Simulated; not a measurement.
Species: B12 (quasi-planar), charge 0, multiplicity 1, gas phase. Level: B3LYP-D3(BJ)/def2-SVPD // PBE0-D3(BJ)/def2-SVP. B3LYP has the VWN-RPA correlation part, as in Gaussian. The multiplicity was assumed; other spin states weren't computed. The geometry has C3v symmetry (within 0.05 Å) and had no frequency check at the DFT level, so a distortion to lower symmetry isn't ruled out. 1 Ha = 27.2114 eV.

| state (all at the geometry of the parent) | total energy (Ha) |
|---|---|
| parent, N electrons | -297.79524 |
| N − 1 electrons | -297.47273 |
| N + 1 electrons | -297.86666 |

Problem. Work out the vertical ionisation energy, the vertical electron affinity, and from them the chemical potential μ = −(IE + EA)/2, the hardness η = IE − EA and the electrophilicity μ²/(2η).

Solution. IE = E(N − 1) − E(N) = 0.32251 Ha = 8.78 eV. EA = E(N) − E(N + 1) = 0.07142 Ha = 1.94 eV. Both are measured against an electron at rest far away. Fundamental gap IE − EA = 6.84 eV. μ = −(8.78 + 1.94)/2 = -5.36 eV. η = 6.84 eV. μ²/(2η) = 2.10 eV.
